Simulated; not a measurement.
Two isomers of C2H7ISi: A = `[SiH3]CCI`, B = `C[SiH](C)I`.

Computed with an electronic-structure code on PBE0-D4/def2-TZVP structures; ΔE is electronic, products minus reactants. CCSD(T)/CBS adds triple-zeta CCSD(T) − MP2 to the extrapolated MP2 energy (def2 sets, frozen cores). DFT in def2-TZVPP. def2 core potentials past Kr. For I outer-core shells are correlated without core-valence functions, which leaves a few kJ/mol of doubt a bond. One conformer a species, not always the lowest.

Task: Which is lower in electronic energy at CCSD(T)/CBS, and by how much? (Estimate.)

Result: the program gave: B, by 45.1 kcal/mol.

Task: Give E(B) − E(A) in kcal/mol with HF/def2-TZVPP, PBE0-D4, CCSD(T)/def2-SVP, BLYP-D4, CCSD(T)/def2-TZVPP, PBE-D4, B2PLYP. (Best estimate.)

Result: The calculation gave: HF/def2-TZVPP -45.9, PBE0-D4 -46.4, CCSD(T)/def2-SVP -41.0, BLYP-D4 -42.7, CCSD(T)/def2-TZVPP -43.7, PBE-D4 -44.7, B2PLYP -44.7. None reverses the order clearly.

Task: Does the order hold for the free energy at 298.15 K (harmonic terms from PBE0-D4)? (An estimate is asked.)

Result: Computed: Yes: G(B) − G(A) = -43.4 kcal/mol, for one conformer each.

Largest T1 diagnostic: 0.009.

From r2SCAN to r2SCAN0 (25 % exact exchange), in def2-TZVPP and without D4, E(B) − E(A) moves by −1.0 kcal/mol. At CCSD(T), def2-SVP lies +4.2 kcal/mol from the extrapolated value and def2-TZVPP +1.4 kcal/mol.

Wall times of runs on species here (11 atoms): BLYP-D4/def2-TZVPP single point (2 runs), 2.3 to 2.4 s each; PBE0-D4/def2-TZVPP single point (2 runs), 3.5 to 3.6 s each; PBE0-D4/def2-TZVP relaxation (2 runs), 21 to 22 s each; CCSD(T)/def2-TZVPP single point (2 runs), 3.8 to 4 min each. They ran on 4 threads of Arm Neoverse V1 or Arm Neoverse V2. The hosts were shared, and the program was a development build.
